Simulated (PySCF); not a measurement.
# Two-component Hartree-Fock for Rn+ (radon, charge +1)

Start: [Xe] 4f14 5d10 6s1 6p6; 6s1/2 filled at m_j = +1/2. Calculated with PySCF 2.14 in x2c-TZVPall-2c (11s11p9d3f, 110 functions): generalised Hartree-Fock with the X2C-1e Hamiltonian and a Gaussian nucleus; spin-orbit coupling (SO) screened by Boettger's factors. This is a chosen level, not necessarily the ground level.

```json
{"spinor shell": "1s1/2", "electrons": "2", "ε, screened SO (eV)": "-98942.9", "weight of nominal j (screened SO)": "1.000", "rms radius, screened SO (bohr)": "0.0169"}
{"spinor shell": "2s1/2", "electrons": "2", "ε, screened SO (eV)": "-18187.1", "weight of nominal j (screened SO)": "1.000", "rms radius, screened SO (bohr)": "0.0683"}
{"spinor shell": "2p1/2", "electrons": "2", "ε, screened SO (eV)": "-17472.4", "weight of nominal j (screened SO)": "1.000", "rms radius, screened SO (bohr)": "0.0575"}
{"spinor shell": "2p3/2", "electrons": "4", "ε, screened SO (eV)": "-14717.9", "weight of nominal j (screened SO)": "1.000", "rms radius, screened SO (bohr)": "0.0663"}
{"spinor shell": "3s1/2", "electrons": "2", "ε, screened SO (eV)": "-4545.6", "weight of nominal j (screened SO)": "1.000", "rms radius, screened SO (bohr)": "0.174"}
{"spinor shell": "3p1/2", "electrons": "2", "ε, screened SO (eV)": "-4222.8", "weight of nominal j (screened SO)": "1.000", "rms radius, screened SO (bohr)": "0.166"}
{"spinor shell": "3p3/2", "electrons": "4", "ε, screened SO (eV)": "-3591.8", "weight of nominal j (screened SO)": "1.000", "rms radius, screened SO (bohr)": "0.183"}
{"spinor shell": "3d3/2", "electrons": "4", "ε, screened SO (eV)": "-3073.8", "weight of nominal j (screened SO)": "1.000", "rms radius, screened SO (bohr)": "0.160"}
{"spinor shell": "3d5/2", "electrons": "6", "ε, screened SO (eV)": "-2942.0", "weight of nominal j (screened SO)": "1.000", "rms radius, screened SO (bohr)": "0.165"}
{"spinor shell": "4s1/2", "electrons": "2", "ε, screened SO (eV)": "-1134.2", "weight of nominal j (screened SO)": "1.000", "rms radius, screened SO (bohr)": "0.379"}
{"spinor shell": "4p1/2", "electrons": "2", "ε, screened SO (eV)": "-990.92", "weight of nominal j (screened SO)": "1.000", "rms radius, screened SO (bohr)": "0.381"}
{"spinor shell": "4p3/2", "electrons": "4", "ε, screened SO (eV)": "-830.15", "weight of nominal j (screened SO)": "1.000", "rms radius, screened SO (bohr)": "0.416"}
{"spinor shell": "4d3/2", "electrons": "4", "ε, screened SO (eV)": "-598.06", "weight of nominal j (screened SO)": "1.000", "rms radius, screened SO (bohr)": "0.420"}
{"spinor shell": "4d5/2", "electrons": "6", "ε, screened SO (eV)": "-567.28", "weight of nominal j (screened SO)": "1.000", "rms radius, screened SO (bohr)": "0.431"}
{"spinor shell": "4f5/2", "electrons": "6", "ε, screened SO (eV)": "-261.64", "weight of nominal j (screened SO)": "1.000", "rms radius, screened SO (bohr)": "0.440"}
{"spinor shell": "4f7/2", "electrons": "8", "ε, screened SO (eV)": "-254.56", "weight of nominal j (screened SO)": "1.000", "rms radius, screened SO (bohr)": "0.443"}
{"spinor shell": "5s1/2", "electrons": "2", "ε, screened SO (eV)": "-239.98", "weight of nominal j (screened SO)": "1.000", "rms radius, screened SO (bohr)": "0.821"}
{"spinor shell": "5p1/2", "electrons": "2", "ε, screened SO (eV)": "-185.69", "weight of nominal j (screened SO)": "1.000", "rms radius, screened SO (bohr)": "0.871"}
{"spinor shell": "5p3/2", "electrons": "4", "ε, screened SO (eV)": "-152.24", "weight of nominal j (screened SO)": "1.000", "rms radius, screened SO (bohr)": "0.949"}
{"spinor shell": "5d3/2", "electrons": "4", "ε, screened SO (eV)": "-71.103", "weight of nominal j (screened SO)": "0.998", "rms radius, screened SO (bohr)": "1.12"}
{"spinor shell": "5d5/2", "electrons": "6", "ε, screened SO (eV)": "-66.181", "weight of nominal j (screened SO)": "0.998", "rms radius, screened SO (bohr)": "1.16"}
{"spinor shell": "6s1/2", "electrons": "1", "ε, screened SO (eV)": "-40.383", "weight of nominal j (screened SO)": "1.000", "rms radius, screened SO (bohr)": "1.98"}
{"spinor shell": "6p1/2", "electrons": "2", "ε, screened SO (eV)": "-23.871", "weight of nominal j (screened SO)": "0.925", "rms radius, screened SO (bohr)": "2.29"}
{"spinor shell": "6p3/2", "electrons": "4", "ε, screened SO (eV)": "-18.769", "weight of nominal j (screened SO)": "0.963", "rms radius, screened SO (bohr)": "2.60"}
```

```tsv
quantity	screened SO
E (hartree)	-23588.47575
M_J	1/2
⟨J²⟩	0.765
⟨L²⟩	0.307
⟨S²⟩	1.072
```

Each row is a mean over spinors that exchange with the open shell spreads, by up to 2.561 eV (6p3/2).

Breit and QED terms are absent; they matter most for the inner s and p1/2 levels.

Densities and radii are taken from the X2C orbitals without a picture-change correction, which distorts them close to the nucleus.

Cost: the PySCF run behind this took 7 s of wall time on one thread of Intel Xeon Platinum 8259CL. The host was shared with other jobs. Work shared with other runs, such as the integrals, isn't counted.
